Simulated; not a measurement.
A set of 12 reactions (ligand exchange), with CCSD(T)/CBS values in kJ/mol:

```
                                                                          reaction      ΔE
       `Cl[SiH](Cl)[GeH3]` + `[OH][GeH2][F]` → `[F][GeH2][O][GeH3]` + `Cl[SiH2]Cl`   -17.3
                                 `N=[C](O)[GaH2]` + `C=N` → `C=[N][GaH2]` + `N=CO`   -40.5
`C=C([SiH3])C[SiH3]` + `[SiH3][GaH][SH]` → `[SiH3][S][GaH][SiH3]` + `C=C(C)[SiH3]`   -66.4
             `F[SiH](F)[CH2][GeH3]` + `CC(O)=S` → `CC(=S)[O][GeH3]` + `C[SiH](F)F`    -5.4
  `C=C[SiH](O)[GeH2][OH]` + `C[SiH](O)O` → `C[SiH](O)[O][GeH2][OH]` + `C=C[SiH2]O`   -50.0
                                       `C[SiH2]C#N` + `CBS` → `CBS[SiH2]C` + `C#N`   -12.0
                                     `C[Si](C)(S)Cl` + H–F → `C[Si](F)(S)Cl` + CH₄  -139.1
                               `C=N[SiH2]C` + `C=C(O)F` → `C=C(F)O[SiH2]C` + `C=N`   -56.1
                        `Cl[SiH](Cl)[GeH3]` + `OCS` → `OC[S][GeH3]` + `Cl[SiH2]Cl`   -34.4
     `[CH3][AlH][CH2][GeH3]` + `O[SiH2]F` → `F[SiH2][O][GeH3]` + `[CH3][AlH][CH3]`   -36.7
               `F[SiH](F)[CH2][GeH3]` + `C1=CN1` → `[GeH3][N]1C=C1` + `C[SiH](F)F`     6.1
             `[SiH3]C[S][GaH2]` + `S[SiH]1CO1` → `[SiH3]S[SiH]1CO1` + `C[S][GaH2]`   -63.9
```

Program: an electronic-structure code. Geometries: PBE0-D4/def2-TZVP. ΔE: electronic, gas phase. CBS: MP2 limit from def2 TZ/QZ plus the TZ coupled-cluster correction, frozen cores. This one scheme is used for every species. DFT in def2-TZVPP. B3LYP here is the variant with VWN-RPA as its local correlation; programs differ in this. For Ga, Ge outer-core shells are correlated without core-valence functions, which leaves a few kJ/mol of doubt a bond. Scalar relativity is left out up to krypton. Each species was taken in one conformer, which may not be the lowest.

Question: Give the mean, mean absolute and largest difference (level minus CCSD(T)/CBS, kJ/mol) for: PBE-D4, r2SCAN-D4, B3LYP-D4, ωB97X-V, ωB97M-V, B2PLYP, PBE, B3LYP, MP2/def2-TZVPP, SCS-MP2/def2-TZVPP, CCSD(T)/def2-TZVPP, SCS-MP2/def2-QZVPP, HF/CBS(def2), MP2/CBS(def2). (Best estimate.)

Answer: the program gave:
```
             level   mean  mean absolute  largest
            PBE-D4    4.7            6.3     19.6
         r2SCAN-D4   -1.6            3.8     -9.5
          B3LYP-D4   -1.9            4.2     -8.9
           ωB97X-V   -1.3            2.6     -7.7
           ωB97M-V   -0.1            1.8     -5.3
            B2PLYP   -3.7            5.2    -11.9
               PBE    4.3            6.6     19.4
             B3LYP   -2.5            5.9    -16.1
    MP2/def2-TZVPP   -2.6            2.9     -8.7
SCS-MP2/def2-TZVPP   -4.8            5.7    -14.8
CCSD(T)/def2-TZVPP   -0.9            2.4     -6.4
SCS-MP2/def2-QZVPP   -4.7            5.2    -12.9
      HF/CBS(def2)  -12.2           14.7    -29.7
     MP2/CBS(def2)   -1.7            2.8     -5.1
```

The largest T1 diagnostic in the set is 0.017, for `CC(O)=S` (customary mark 0.02).

CCSD(T)/CBS is a level of theory with its own doubt, and the functionals carry their triple-zeta basis error, so these figures describe this set and don't rank the functionals.

Wall times of runs on species here (2 to 15 atoms): PBE-D4/def2-TZVPP single point (43 runs), 0.2 to 12 s each on 2 to 4 threads, plus one NVIDIA H100 GPU for 3 of the runs; B3LYP-D4/def2-TZVPP single point (43 runs), 0.25 to 24 s each on 2 to 4 threads, plus one NVIDIA H100 GPU for 3 of the runs; CCSD(T)/def2-QZVPP single point (7 runs), 0.75 s to 9.2 min each on 2 threads, plus one NVIDIA H100 GPU for 2 of the runs; wB97M-V/def2-TZVPP single point (43 runs), 0.55 to 41 s each on 2 to 4 threads, plus one NVIDIA H100 GPU for 3 of the runs; PBE0-D4/def2-TZVP relaxation (43 runs), 0.76 s to 2.3 min each on 2 to 4 threads, plus one NVIDIA H100 GPU for 5 of the runs; PBE0-D4/def2-TZVP vibrational analysis (33 runs), 1.2 s to 4.7 min each on 2 to 4 threads. They ran on various AMD EPYC, Arm Neoverse and Intel Xeon processors (where recorded). Some hosts and some GPUs were shared, so the times are rough. The program was a development build.
